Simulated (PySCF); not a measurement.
Unknowns

[PySCF: shielding tensors at PBE0/pcSseg-1 (GIAO); GFN2-xTB geometry; relativity neglected; no solvent model; fast rotation and ring inversion assumed for equivalent nuclei; single conformer]

Chemical shifts δ = σref − σ; $^{1}$H, $^{13}$C against TMS, all at this level. Splittings of carbon signals by F and P are missing where no couplings were computed. Where no couplings were computed, multiplicities follow the n + 1 count of equivalent neighbours, and m marks all less simple cases (inequivalent or close neighbours, rings, F or P nearby). Shifts are as computed. Against solution values, carbons near 30 ppm lie about +3 ppm off and those near 130 ppm about +5 ppm; carbons on Cl a further +6 ppm. Of 1211 compounds with measured shifts, 218 miss one by over three times the rms of a fit or turn the order of signals round; such compounds aren't used in these exercises. Carbons bonded to Cl come out too deshielded.

(1) C$_{5}$H$_{13}$FOSi$_{2}$. $^{1}$H NMR (400 MHz, computed): δ 5.20 (t, 1H), 5.15 (m, 2H), 5.02 (m, 2H), 3.79 (t, 3H), 1.97 (s, 3H), 1.60 (m, 2H). $^{13}$C{$^{1}$H} NMR (computed): δ 151.9 (C), 111.8 (CH), 77.0 (CH2), 15.5 (CH3), 10.8 (CH2). Give a structure.

(2) C$_{6}$H$_{4}$ClNO$_{2}$. $^{1}$H NMR (300 MHz, computed): δ 8.71 (d, 2H), 7.75 (d, 2H). $^{13}$C{$^{1}$H} NMR (computed): δ 154.6, 149.3, 135.2, 133.2. What is it?

Results:

(1) `C/C(=C\C[SiH3])O[SiH2]CF`. The formula gives 1 degree of unsaturation (no ring in the answer). 5 carbon signals for 5 carbons: no two carbons are equivalent. Carbon types of the structure: 1 × C, 1 × CH, 2 × CH2, 1 × CH3, leaving 5 H on heteroatoms. δC 151.9: alkene carbon bearing oxygen; an sp2 carbon further deshielded by the attached heteroatom. δC 111.8: β carbon of an enol-ether or enamine type C=C; the O or N lone pair pushes π density onto this β carbon and shields it. δC 77.0: sp3 CH2 bonded to F and Si; pulled downfield by the heteroatom. δH 5.20: hydrogen on a β carbon of an enol-ether or enamine type C=C; attached to an sp2 carbon and in the plane of the double bond.

The data come from this structure; uniqueness wasn't tested.

(2) SMILES C1=C(Cl)C=CC([N+](=O)[O-])=C1. The formula gives 5 degrees of unsaturation (1 ring in the answer). 4 carbon signals for 6 carbons: some carbons are equivalent by symmetry or fast rotation. Carbon types of the structure: 2 × C, 4 × CH, which accounts for all hydrogens. δC 154.6: aromatic carbon bearing chlorine. δC 149.3: aromatic carbon bearing nitrogen; an ipso carbon deshielded by its heteroatom. δC 135.2, 133.2: aromatic CH; the aromatic region. δH 8.71, 7.75: hydrogen on an aromatic CH; the ring current deshields protons in the ring plane.

The shifts were computed for this structure.

Run times: of two timed runs behind this (PBE0/pcSseg-1 NMR shielding; inputs of 14 to 22 atoms), the shorter needed 43 s of wall time and the longer 52 s, on one thread of Arm Neoverse V2 or Intel Xeon Platinum 8375C. The hosts were shared with other jobs, which can slow a run.
